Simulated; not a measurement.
Reaction (formal exchange of groups at the Si–O bond): `[CH3][Ga]([CH3])[O][SiH3]` + `[NH2][AlH][CH2][SiH3]` → `[NH2][Al]([SiH3])[CH2][SiH3]` + `[CH3][Ga]([CH3])[OH]`

Calculated with an electronic-structure code (gas phase, PBE0-D4/def2-TZVP geometries, no zero-point term in ΔE). CCSD(T)/CBS adds triple-zeta CCSD(T) − MP2 to the extrapolated MP2 energy (def2 sets, frozen cores). Functionals use def2-TZVPP. For Ga outer-core shells are correlated without core-valence functions, which leaves a few kJ/mol of doubt a bond. Scalar relativity is left out up to krypton. Each species was taken in one conformer, which may not be the lowest.

```json
{"species": "`[CH3][Ga]([CH3])[O][SiH3]`", "B2PLYP energy (Eh)": "-2370.74205"}
{"species": "`[NH2][AlH][CH2][SiH3]`", "B2PLYP energy (Eh)": "-629.36718"}
{"species": "`[NH2][Al]([SiH3])[CH2][SiH3]`", "B2PLYP energy (Eh)": "-919.94966"}
{"species": "`[CH3][Ga]([CH3])[OH]`", "B2PLYP energy (Eh)": "-2080.12132"}
```

**Question.** Work out ΔE.

**Answer.** ΔE = (-919.94966) + (-2080.12132) − (-2370.74205) − (-629.36718) = 0.03825 Eh = +100.4 kJ/mol. CCSD(T)/CBS gives +95.5 kJ/mol.

Largest T1 diagnostic among the species: 0.013.

From PBE to PBE0 (25 % exact exchange), in def2-TZVPP and without D4, ΔE moves by +10.3 kJ/mol. In def2-TZVPP, CCSD(T) changes the Hartree–Fock value by −30.2 kJ/mol (the triples alone add −3.9 kJ/mol) and MP2 changes it by −21.4 kJ/mol.

Wall-clock times of runs on species here: PBE0-D4/def2-TZVP vibrational analysis (3 runs), 2.1 to 2.4 min each. They ran on 2 to 4 threads of AMD EPYC 7R13 or virtual AMD Turin (where recorded), plus one NVIDIA H100 GPU for one of the runs. Some shared hosts and GPUs; development build.
